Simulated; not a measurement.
Reactions of AlH$_{4}$OP, SMILES `[AlH2][O]P`.

Calculated with an electronic-structure code (gas phase, PBE0-D4/def2-TZVP geometries, no zero-point term in ΔE). CCSD(T)/CBS adds triple-zeta CCSD(T) − MP2 to the extrapolated MP2 energy (def2 sets, frozen cores). This one scheme is used for every species, atoms too. DFT in def2-TZVPP. No spin–orbit coupling; open shells (•) take unrestricted orbitals. Spin–orbit coupling would lower the free atoms: a little for Al, O. Scalar relativity is left out up to krypton. One conformer a species, not always the lowest.

```tsv
reaction	CCSD(T)/CBS(def2) (kJ/mol)
`[AlH2][O]P` + PH₃ → `PP` + `[OH][AlH2]`	-12
`[AlH2][O]P` + dimethylamine → `CN(C)P` + `[OH][AlH2]`	4
`[AlH2][O]P` + H₂ → PH₃ + `[OH][AlH2]`	-31
`[AlH2][O]P` + `[NH2][ZnH]` → `P[NH][ZnH]` + `[OH][AlH2]`	3
`[AlH2][O]P` + `[AlH2][N]1C[SiH2]1` → `PN1C[SiH2]1` + `[AlH2][O][AlH2]`	-53
`[AlH2][O]P` + CH₃SH → `CSP` + `[OH][AlH2]`	?
`[AlH2][O]P` + `CCN[SiH3]` → `CCN([SiH3])P` + `[OH][AlH2]`	-1
`[AlH2][O]P` → Al• + 4 H• + O• + P•	?
```

Task: Fill in the missing values. (Best estimate.)

Result: Computed: `[AlH2][O]P` + CH₃SH → `CSP` + `[OH][AlH2]`: -21.2 kJ/mol; `[AlH2][O]P` → Al• + 4 H• + O• + P•: +2062.7 kJ/mol.

Largest T1 diagnostic: 0.018, for Al•.

Wall times of runs on species here: PBE0-D4/def2-TZVP vibrational analysis (15 runs), 0.15 s to 5 min each. They ran on 2 to 4 threads of various AMD EPYC, Arm Neoverse and Intel Xeon processors (where recorded). Some shared hosts; development build.
